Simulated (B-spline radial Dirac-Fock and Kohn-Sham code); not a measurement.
# Electron momentum distribution of Rf: Compton profiles

System: the free rutherfordium atom in the configuration [Rn] 5f14 6d2 7s2 (predicted ground configuration).

Calculated with a radial B-spline solver, using the impulse approximation on configuration-average Dirac-Fock orbitals. pz is in atomic units of momentum; subshell profiles are per electron, for a selection of subshells; open shells are spread over both j values by their weights.

```
 pz   J total  J 1s1/2   J 2p1/2   J 4s1/2   J 7s1/2
  0     13.23  0.00602    0.0103    0.0933      1.53
0.1     12.93  0.00602    0.0103    0.0933      1.38
0.2     12.20  0.00602    0.0103    0.0931      1.04
0.3     11.36  0.00602    0.0103    0.0929     0.649
0.4     10.65  0.00602    0.0103    0.0926     0.351
0.5     10.12  0.00602    0.0103    0.0922     0.174
0.6     9.713  0.00602    0.0103    0.0917    0.0904
0.8     9.054  0.00602    0.0103    0.0905    0.0533
  1     8.411  0.00602    0.0103    0.0889    0.0518
1.2     7.782  0.00602    0.0103    0.0871    0.0429
1.4     7.219  0.00602    0.0103    0.0849    0.0297
1.6     6.748  0.00602    0.0103    0.0825    0.0182
1.8     6.364  0.00602    0.0103    0.0799    0.0105
  2     6.048  0.00602    0.0103    0.0770   0.00620
2.5     5.409  0.00602    0.0103    0.0692   0.00341
  3     4.813  0.00601    0.0103    0.0608   0.00330
  4     3.641  0.00601    0.0103    0.0442   0.00175
  5     2.752  0.00600    0.0103    0.0300  0.000601
  7     1.880  0.00597    0.0103    0.0140  0.000380
 10     1.260  0.00591    0.0103    0.0102  0.000113
 15    0.6557  0.00577    0.0100   0.00660  4.84e-05
 20    0.3805  0.00559   0.00951   0.00195  1.74e-05
 30    0.1574  0.00511   0.00776  0.000993  4.83e-06
 40   0.07780  0.00454   0.00565  0.000528  2.87e-06
 60   0.02627  0.00336   0.00251  5.36e-05    < 1e-6
100  0.006679  0.00163  0.000486  2.76e-05    < 1e-6
```

J(0) = 13.23. The 7s1/2 subshell gives the largest part, 23 %.

Mean momentum ⟨p⟩ by subshell (a.u.): 1s1/2 145, 2s1/2 51.2, 2p1/2 65.6, 2p3/2 47.8, 3s1/2 24.6, 3p1/2 29.2, 3p3/2 23.9, 3d3/2 28.7, 3d5/2 27.3, 4s1/2 13.2, 4p1/2 14.9, 4p3/2 12.8, 4d3/2 14.5, 4d5/2 13.9, 4f5/2 15.5, 4f7/2 15.2, 5s1/2 6.94, 5p1/2 7.51, 5p3/2 6.46, 5d3/2 6.70, 5d5/2 6.41, 5f5/2 5.59, 5f7/2 5.42, 6s1/2 2.96, 6p1/2 3.01, 6p3/2 2.35, 6d3/2 1.53, 6d5/2 1.41, 7s1/2 0.725.
